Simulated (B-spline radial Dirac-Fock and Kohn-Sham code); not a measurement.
# Energy-loss ionisation edge M2 of Ts

System: neutral tennessine, [Rn] 5f14 6d10 7s2 7p5 (predicted ground configuration). Method: the first Born approximation with generalised oscillator strengths from a Dirac-Hartree-Slater potential (longitudinal and transverse terms; continuum final states only, so no white lines or fine structure). Computed with a radial finite-basis atomic code. The edge is taken at 11818.0 eV (orbital energy of the model).

Generalised oscillator strength df/dE of the whole subshell in 10⁻³ per eV, against momentum transfer:

```tsv
q (1/a₀)	20 eV above	100 eV above	125 eV above	300 eV above
0.0400	0.0406	0.0413	0.0415	0.0413
0.0527	0.0406	0.0413	0.0415	0.0413
0.0695	0.0406	0.0413	0.0415	0.0413
0.0916	0.0406	0.0413	0.0415	0.0413
0.121	0.0406	0.0413	0.0415	0.0413
0.159	0.0406	0.0414	0.0415	0.0413
0.210	0.0406	0.0414	0.0415	0.0413
0.277	0.0406	0.0414	0.0415	0.0413
0.365	0.0406	0.0414	0.0416	0.0413
0.481	0.0407	0.0414	0.0416	0.0414
0.634	0.0407	0.0415	0.0417	0.0414
0.836	0.0409	0.0416	0.0417	0.0415
1.10	0.0411	0.0418	0.0419	0.0417
1.45	0.0415	0.0421	0.0422	0.0419
1.91	0.0421	0.0425	0.0426	0.0423
2.52	0.0433	0.0433	0.0434	0.0430
3.33	0.0452	0.0447	0.0448	0.0443
4.39	0.0486	0.0472	0.0471	0.0465
5.78	0.0541	0.0513	0.0511	0.0502
7.62	0.0628	0.0581	0.0577	0.0564
10.0	0.0755	0.0684	0.0678	0.0660
13.2	0.0909	0.0816	0.0807	0.0787
17.5	0.102	0.0923	0.0913	0.0897
23.0	0.0962	0.0881	0.0873	0.0869
30.3	0.0652	0.0609	0.0606	0.0611
40.0	0.0268	0.0255	0.0254	0.0259
```

As q goes to zero the values tend to the optical oscillator strength. At 300 eV above the edge the largest value on this grid is at q = 17.5 per a₀; a free electron at rest would take up the loss of 12118 eV at q = 29.8 per a₀, where the Bethe ridge forms once the loss is well above the edge energy.
